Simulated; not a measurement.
Mulliken charges of CH3Cl3Ti (`[CH3][Ti]([Cl])([Cl])[Cl]`) from PBE/def2-TZVPP (PBE0-D4/def2-TZVP geometry).

```csv
atom,x (Å),y (Å),z (Å),charge (e)
C1,-0.741,-0.210,0.758,-0.450
Ti2,0.652,0.165,-0.659,0.576
Cl3,2.205,-1.324,-0.330,-0.179
Cl4,-0.394,-0.071,-2.553,-0.179
Cl5,1.309,2.205,-0.276,-0.179
H6,-1.112,-1.229,0.618,0.136
H7,-0.272,-0.106,1.741,0.136
H8,-1.554,0.512,0.644,0.136
```

By hand: the dipole of these point charges (1 e Å = 4.8032 D).

Σ q r = (-0.249, -0.067, 0.253) e Å, of length 0.361 e Å = 1.73 D.

How does the dipole of the full density compare? (Best estimate.)

The calculation gave: (-0.192, -0.052, 0.196) e Å, 1.34 D; the point charges give 1.29 times that, at 0° from its direction.

Point charges leave out the atoms' own dipoles, such as those of lone pairs, and Mulliken's split depends on the basis, so the two needn't agree.

Wall times of runs on this molecule (8 atoms): PBE0-D4/def2-TZVPP single point, 4.3 s; PBE0-D4/def2-TZVP relaxation, 19 s; PBE0-D4/def2-TZVP vibrational analysis, 2.2 min. They ran on 4 threads of AMD EPYC 7R43. The hosts were shared with other jobs. The program was a development build.
